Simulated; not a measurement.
Reactions of CH$_{8}$OSi$_{2}$, SMILES `C[SiH2]O[SiH3]`.

Program: an electronic-structure code. Geometries: PBE0-D4/def2-TZVP. ΔE: electronic, gas phase. CCSD(T)/CBS adds triple-zeta CCSD(T) − MP2 to the extrapolated MP2 energy (def2 sets, frozen cores). This one scheme is used for every species. DFT in def2-TZVPP. B3LYP here is the variant with VWN-RPA as its local correlation; programs differ in this. For Ge outer-core shells are correlated without core-valence functions, which leaves a few kJ/mol of doubt a bond. Scalar relativity is left out up to krypton. Each species was taken in one conformer, which may not be the lowest.

```csv
reaction,B3LYP-D4 (kJ/mol),CCSD(T)/CBS(def2) (kJ/mol)
`C[SiH2]O[SiH3]` + `[OH][GeH3]` → `C[SiH2][O][GeH3]` + `O[SiH3]`,5,3
`C[SiH2]O[SiH3]` + `CCOBO` → `CC[SiH2]O[SiH3]` + `COBO`,23,25
`C[SiH2]O[SiH3]` + `C[SiH2]S[SiH](Cl)Cl` → `C[SiH2]O[SiH2]Cl` + `C[SiH2]S[SiH2]Cl`,-5,-9
`C[SiH2]O[SiH3]` + `[NH2][Ge][F]` → `F[SiH2]O[SiH3]` + `[CH3][Ge][NH2]`,-7,-19
`C[SiH2]O[SiH3]` + `FC([SiH3])S` → `CSC(F)[SiH3]` + `[SiH3]O[SiH3]`,51,52
`C[SiH2]O[SiH3]` + `OB[SiH3]` → `C[SiH2]OB[SiH3]` + `O[SiH3]`,24,23
`C[SiH2]O[SiH3]` + `N[SiH2]F` → `C[SiH2]N[SiH2]F` + `O[SiH3]`,57,54
`C[SiH2]O[SiH3]` + `FB1CC1` → `FB1CC1[SiH3]` + `C[SiH2]O`,95,89
`C[SiH2]O[SiH3]` + `CO[SiH](S)Cl` → `CO[SiH](Cl)SC` + `[SiH3]O[SiH3]`,57,60
`C[SiH2]O[SiH3]` + `OBOCF` → `FCOBO[SiH3]` + `C[SiH2]O`,22,20
```

Largest T1 diagnostic: 0.014, for `OB[SiH3]`.

Wall times of runs on species here: PBE0-D4/def2-TZVP vibrational analysis (19 runs), 11 s to 6.1 min each. They ran on 2 to 4 threads of various AMD EPYC, Arm Neoverse and Intel Xeon processors (where recorded), plus one NVIDIA H100 GPU for one of the runs. Some shared hosts and GPUs; development build.
